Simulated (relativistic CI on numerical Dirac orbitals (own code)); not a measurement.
## Line list: Forbidden lines, Ds37+

These numbers are calculated, not measured: Dirac-Coulomb-Breit CI, KLI orbitals optimised for each configuration, a model potential for QED, unscaled Slater integrals (own radial code, finite nucleus).

CI space (outside the closed core [Kr] 4d10 4f14): 5s2 5p6 5d5, 5s2 5p6 5d4 5f, 5s2 5p5 5d6, 5s2 5p6 5d4 5g, 5s2 5p6 5d4 6s, 5s2 5p5 5d5 5f, 5s 5p6 5d6, 5s2 5p6 5d3 5f 6s, 5s2 5p6 5d4 6p, 5s2 5p5 5d5 5g, 5s 5p6 5d5 5f, 5s2 5p6 5d3 6s 6p, 5s2 5p6 5d4 6d, 5s2 5p6 5d4 7s, 5s2 5p6 5d3 6s2, 5s2 5p6 5d2 5f 6s2, 5s2 5p6 5d2 5g 6s2, 5s2 5p5 5d3 5f 6s2, 5p6 5d7, 5p5 5d8, 5p5 5d7 5f. Double excitations out of closed p, d and f shells are left out; levels of such configurations are missing from the list, as are those of other unlisted configurations, and high levels can miss mixing partners. These lack a partner that the ground configuration has and come out too high: 5s2 5p5 5d5 5g.

```tsv
λ vac (nm)	Lower	Upper	Type	A (s⁻¹)	E lower (cm⁻¹)	E upper (cm⁻¹)
30.015	5s2 5p6 5d5 4D_3/2 [5]	5s2 5p6 5d5 4P_1/2 [23]	M1	1.80e+05	280133	613294
30.811	5s2 5p6 5d5 6S_5/2 [2]	5s2 5p6 5d5 4P_3/2 [18]	M1	2.22e+05	243675	568238
31.072	5s2 5p6 5d5 2G_9/2 [6]	5s2 5p6 5d5 2G_7/2 [24]	M1	1.11e+05	293216	615047
31.127	5s2 5p6 5d5 2F_7/2 [8]	5s2 5p6 5d5 2G_9/2 [25]	M1	1.16e+05	314483	635746
31.158	5s2 5p6 5d5 4G_7/2 [3]	5s2 5p6 5d5 4F_5/2 [22]	M1	1.83e+05	274350	595297
31.264	5s2 5p6 5d5 2D_3/2 [10]	5s2 5p6 5d5 2D_5/2 [27]	M1	1.15e+05	368088	687950
31.730	5s2 5p6 5d5 4D_3/2 [5]	5s2 5p6 5d5 4F_5/2 [22]	M1	7.86e+04	280133	595297
32.176	5s2 5p6 5d5 4G_7/2 [3]	5s2 5p6 5d5 2H_9/2 [19]	M1	8.28e+04	274350	585137
32.186	5s2 5p6 5d5 4G_11/2 [13]	5s2 5p6 5d5 2H_11/2 [30]	M1	3.97e+05	542390	853087
32.514	5s2 5p6 5d5 4D_7/2 [12]	5s2 5p6 5d5 2F_7/2 [29]	M1	2.48e+05	539723	847282
32.685	5s2 5p6 5d5 6S_5/2 [11]	5s2 5p6 5d5 4P_5/2 [28]	M1	9.73e+05	516082	822033
32.697	5s2 5p6 5d5 4G_9/2 [14]	5s2 5p6 5d5 2H_11/2 [30]	M1	1.24e+05	547246	853087
32.751	5s2 5p6 5d5 2H_11/2 [4]	5s2 5p6 5d5 2H_9/2 [19]	M1	9.77e+04	279806	585137
33.271	5s2 5p6 5d5 2F_7/2 [8]	5s2 5p6 5d5 2G_7/2 [24]	M1	1.17e+05	314483	615047
33.329	5s2 5p6 5d5 4G_9/2 [14]	5s2 5p6 5d5 2F_7/2 [29]	M1	2.88e+05	547246	847282
33.778	5s2 5p6 5d5 6S_5/2 [2]	5s2 5p6 5d5 4D_7/2 [12]	M1	1.23e+05	243675	539723
33.879	5s2 5p6 5d5 2G_9/2 [6]	5s2 5p6 5d5 2G_7/2 [20]	M1	9.19e+04	293216	588386
33.899	5s2 5p6 5d5 2I_13/2 [15]	5s2 5p6 5d5 2H_11/2 [30]	M1	9.68e+04	558092	853087
34.180	5s2 5p6 5d5 4G_7/2 [3]	5s2 5p6 5d5 2F_5/2 [17]	M1	1.58e+05	274350	566916
34.256	5s2 5p6 5d5 2G_9/2 [6]	5s2 5p6 5d5 2H_9/2 [19]	M1	3.04e+05	293216	585137
34.596	5s2 5p6 5d5 2D_5/2 [7]	5s2 5p6 5d5 2D_3/2 [21]	M1	1.22e+05	304503	593551
34.710	5s2 5p6 5d5 4D_3/2 [5]	5s2 5p6 5d5 4P_3/2 [18]	M1	3.95e+05	280133	568238
34.870	5s2 5p6 5d5 4D_3/2 [5]	5s2 5p6 5d5 2F_5/2 [17]	M1	6.76e+04	280133	566916
35.422	5s2 5p6 5d5 4D_7/2 [12]	5s2 5p6 5d5 4P_5/2 [28]	M1	2.11e+05	539723	822033
35.611	5s2 5p6 5d5 2F_7/2 [8]	5s2 5p6 5d5 4F_5/2 [22]	M1	1.72e+05	314483	595297
35.668	5s2 5p6 5d5 2F_5/2 [17]	5s2 5p6 5d5 2F_7/2 [29]	M1	1.40e+05	566916	847282
35.697	5s2 5p6 5d5 2D_5/2 [1]	5s2 5p6 5d5 4D_3/2 [5]	M1	4.27e+05	0	280133
35.876	5s2 5p6 5d5 4D_3/2 [5]	5s2 5p6 5d5 4D_1/2 [16]	M1	4.32e+05	280133	558868
35.934	5s2 5p6 5d5 2H_11/2 [4]	5s2 5p6 5d5 2I_13/2 [15]	M1	6.62e+04	279806	558092
36.450	5s2 5p6 5d5 2D_5/2 [1]	5s2 5p6 5d5 4G_7/2 [3]	M1	2.04e+05	0	274350
36.644	5s2 5p6 5d5 4G_7/2 [3]	5s2 5p6 5d5 4G_9/2 [14]	M1	1.73e+05	274350	547246
36.710	5s2 5p6 5d5 6S_5/2 [2]	5s2 5p6 5d5 6S_5/2 [11]	M1	7.84e+05	243675	516082
36.948	5s2 5p6 5d5 2F_7/2 [8]	5s2 5p6 5d5 2H_9/2 [19]	M1	5.04e+04	314483	585137
37.392	5s2 5p6 5d5 2H_11/2 [4]	5s2 5p6 5d5 4G_9/2 [14]	M1	1.11e+05	279806	547246
37.683	5s2 5p6 5d5 4G_7/2 [3]	5s2 5p6 5d5 4D_7/2 [12]	M1	1.80e+05	274350	539723
37.917	5s2 5p6 5d5 2D_5/2 [7]	5s2 5p6 5d5 4P_3/2 [18]	M1	1.48e+05	304503	568238
38.083	5s2 5p6 5d5 2H_11/2 [4]	5s2 5p6 5d5 4G_11/2 [13]	M1	2.86e+05	279806	542390
38.108	5s2 5p6 5d5 2D_5/2 [7]	5s2 5p6 5d5 2F_5/2 [17]	M1	1.65e+05	304503	566916
40.133	5s2 5p6 5d5 2G_9/2 [6]	5s2 5p6 5d5 4G_11/2 [13]	M1	4.86e+04	293216	542390
40.567	5s2 5p6 5d5 2G_9/2 [6]	5s2 5p6 5d5 4D_7/2 [12]	M1	1.13e+05	293216	539723
41.038	5s2 5p6 5d5 2D_5/2 [1]	5s2 5p6 5d5 6S_5/2 [2]	M1	4.43e+05	0	243675
41.368	5s2 5p6 5d5 4G_7/2 [3]	5s2 5p6 5d5 6S_5/2 [11]	M1	5.27e+04	274350	516082
42.513	5s2 5p6 5d5 2D_5/2 [7]	5s2 5p6 5d5 4D_7/2 [12]	M1	7.87e+04	304503	539723
42.962	5s2 5p6 5d5 2F_7/2 [8]	5s2 5p6 5d5 4G_9/2 [14]	M1	4.49e+04	314483	547246
44.012	5s2 5p6 5d5 2D_3/2 [10]	5s2 5p6 5d5 4F_5/2 [22]	M1	1.19e+05	368088	595297
```

Terms are leading LS components. Brackets give the number of a level in order of energy, since labels repeat. The list gives strong lines, with weight on those to low levels, among the lowest 400 of 10734 levels, so that lines to higher ones, which can be the strongest, are missing. Levels whose partners in the same complex of configurations lie outside the list can be far off, and so can their lines. Rates are taken at the computed energies, electric ones in the length gauge.

At this charge energies of transitions that change n are usually good to better than 1 %, and those within a shell (Δn = 0) to a few per cent. Terms inside the open d or f shell come out 10 to 20 % too wide with unscaled integrals.

LS names give the leading component of a level, which can be under half, so a name can repeat, a term be missing and a line seem to break the LS rules.

The run behind this took 18 s (wall time) on one thread of Arm Neoverse V1. The host was shared, so the time is rough.
